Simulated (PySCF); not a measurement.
CH₄BrFOSi, SMILES [SiH](Br)(F)OC. Atoms are numbered in the order given.

```xyz
9

Si    -0.4553     0.3377     0.4835
F     -0.6323     1.8765     0.0221
Br     1.5169    -0.3748    -0.1567
O     -1.5722    -0.5930    -0.2642
C     -2.9693    -0.4599    -0.1549
H     -0.5707     0.3107     1.9577
H     -3.3182     0.4909    -0.5910
H     -3.3057    -0.5089     0.8959
H     -3.4388    -1.2880    -0.7042
```
Charge 0, spin multiplicity 1.

The structure is a stationary point at PBE0-D3(BJ)/def2-SVP. This is a generated structure with no PubChem entry under its InChIKey; it may be hypothetical. Other conformers were not sampled.

Two levels are set side by side: PBE/pcSseg-1 (PySCF) and HF/pcSseg-1 (PySCF). GIAO shifts against CFCl3 (¹⁹F), H2O (¹⁷O), TMS (²⁹Si), TMS (¹H), TMS (¹³C) at the same level; non-relativistic, no solvent, atoms listed together averaged. Without spin–orbit terms, shifts of atoms bonded to Cl or Br come out too high at both levels. Differences are taken from unrounded values.

```tsv
quantity	HF	PBE	PBE minus HF
δ(²⁹Si) of Si1 (ppm)	-27.4	-14.8	12.7
δ(¹⁹F) of F2 (ppm)	-108.1	-146.0	-37.9
δ(¹⁷O) of O4 (ppm)	19.3	71.5	52.2
δ(¹³C) of C5 (ppm)	49.9	56.4	6.5
δ(¹H) of H6 (ppm)	4.95	5.92	0.97
```

Rough cost on one machine, each run with all the roots and properties that it gave: HF against PBE within a factor of 2.
